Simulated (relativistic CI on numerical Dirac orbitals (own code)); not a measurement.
# Charge states of nobelium

Calculated at this level of theory: Dirac-Coulomb-Breit CI, separate exchange-only KLI orbitals for each configuration, model QED (radiative potential, 1s self-energy scaled to tabulated hydrogen-like ionisation energies), valence Slater integrals scaled by 0.9 (own radial code, finite nucleus).

Each species is treated in one configuration, given outside its closed core. Radial values are for the open shell of highest l, unscaled and averaged over j; ζ includes the Breit term. Labels give the leading LS character, summed over repeated terms.

```tsv
Ion	Configuration	Its lowest level	LS weight (%)	F² (cm⁻¹)	F⁴ (cm⁻¹)	g_J	g√(J(J+1))	ζ (cm⁻¹)
No	5f14 7s2	1S_0	100				0.00	
No⁺	5f14 7s	2S_1/2	100			2.002	1.73	
No²⁺	5f14	1S_0	100				0.00	
No³⁺	5f13	2F°_7/2	100			1.142	4.53	5229
No⁴⁺	5f12	3H_6	97	102000	66970	1.161	7.52	5467
No⁵⁺	5f11	4I°_15/2	89	105400	69490	1.184	9.45	5718
No⁶⁺	5f10	5I_8	72	108600	71820	1.209	10.26	5978
No⁷⁺	5f9	6H°_15/2	60	111500	74020	1.264	10.09	6246
No¹⁵⁺	4f14 5d10 5f7 6s2	8S°_7/2	62	124600	83850	1.854	7.36	6911
No¹⁶⁺	4f14 5d10 5f6 6s2	J = 0 (mixed)	45	126800	85480		0.00	7223
No¹⁷⁺	4f14 5d10 5f5 6s2	J = 5/2 (mixed)	41	128900	87050	0.566	1.68	7540
No¹⁸⁺	4f14 5d10 5f4 6s2	5I_4	63	130900	88570	0.694	3.10	7861
No¹⁹⁺	4f14 5d10 5f3 6s2	?	?	?	?	?	?	?
No²⁰⁺	4f14 5d10 5f2 6s2	3H_4	83	134800	91480	0.835	3.73	8517
No²¹⁺	4f14 5d10 5f 6s2	2F°_5/2	100			0.855	2.53	8851
No²²⁺	4f14 5d10 6s2	1S_0	100				0.00	
No²³⁺	4f14 5d10 6s	2S_1/2	100			2.000	1.73	
No²⁴⁺	4f14 5d10	1S_0	100				0.00	
No²⁵⁺	4f14 5d9	2D_5/2	100			1.198	3.54	63370
```

Problem. Fill in the row of No¹⁹⁺.

Solution. Its lowest level 4I°_9/2; LS weight (%) 71; F² (cm⁻¹) 132900; F⁴ (cm⁻¹) 90050; g_J 0.786; g√(J(J+1)) 3.91; ζ (cm⁻¹) 8187.

At low charge ζ of a weakly bound d or f electron comes out too small.

Run times: 19 timed runs behind this took 0.08 to 0.21 s of wall time each (median 0.12 s), on one thread (processor not recorded).
